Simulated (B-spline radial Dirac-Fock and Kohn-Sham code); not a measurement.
**Scattering functions of Bh⁸¹⁺**

System: the Bh⁸¹⁺ ion, configuration [Ar] 3d8 (predicted ground configuration).

Model: configuration-average Dirac-Fock orbitals. Program: a radial finite-basis atomic code. f₀ is the Fourier transform of the spherical electron density, S the Waller-Hartree incoherent function, and s = sin θ/λ.

```csv
s (Å⁻¹),f₀,S
0,26.000,0.000
0.05,25.995,0.004
0.1,25.981,0.017
0.15,25.957,0.038
0.2,25.924,0.068
0.25,25.882,0.105
0.3,25.830,0.152
0.35,25.769,0.206
0.4,25.699,0.268
0.45,25.620,0.338
0.5,25.532,0.417
0.6,25.329,0.595
0.7,25.093,0.803
0.8,24.824,1.038
0.9,24.524,1.299
1,24.195,1.583
1.1,23.839,1.889
1.2,23.457,2.215
1.4,22.625,2.916
1.6,21.716,3.669
1.8,20.750,4.456
2,19.744,5.263
2.5,17.166,7.279
3,14.682,9.181
3.5,12.461,10.897
4,10.592,12.411
5,7.942,14.903
6,6.431,16.833
```

f₀ starts at the number of electrons, 26, and has fallen to half at s ≈ 3.38 Å⁻¹. The sum of ⟨r²⟩ over the electrons is 0.2574 bohr².

Values without a named source are computed, but for edge energies of neutral atoms, which are taken from tables.
